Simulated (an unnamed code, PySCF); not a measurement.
Process, species as SMILES: COC(=O)/C=C\F + 8 [H][H] (H2) → 4 C (CH4) + F (HF) + 2 O (H2O)
Structures are relaxed separately at B3LYP-D3(BJ)/def2-TZVP in the unnamed code, one conformer each, not searched for the lowest. Frequencies are from the unnamed code or PySCF.

Quantity: energy of full hydrogenation (0 K, with B3LYP-D3(BJ) harmonic zero-point energies), in kcal/mol. Correlated levels leave the core frozen unless marked. Spin-orbit coupling is left out. Non-relativistic. CBS marks a two-point X^-3 extrapolation of the correlation energy; Hartree-Fock from the larger set.

Level to compare with: CCSD(T)/CBS(cc-pVTZ,cc-pVQZ) (unnamed code), -132.1 kcal/mol. It is a level with limits of its own, and the differences hold the functionals' basis error too.

**Question.** Rank these functionals by how close they come to CCSD(T)/CBS(cc-pVTZ,cc-pVQZ), closest first: PBE0/def2-TZVPD (unnamed code); wB97X-V/def2-TZVPD (unnamed code); r2SCANh/def2-TZVPD (unnamed code); LC-wPBE/def2-TZVPD (unnamed code).

**Answer.** PBE0/def2-TZVPD (global hybrid, -135.7 kcal/mol, difference -3.6), wB97X-V/def2-TZVPD (range-separated hybrid with VV10, -127.4 kcal/mol, difference 4.7), r2SCANh/def2-TZVPD (hybrid meta-GGA, -126.4 kcal/mol, difference 5.7), LC-wPBE/def2-TZVPD (range-separated hybrid, -139.4 kcal/mol, difference -7.3)
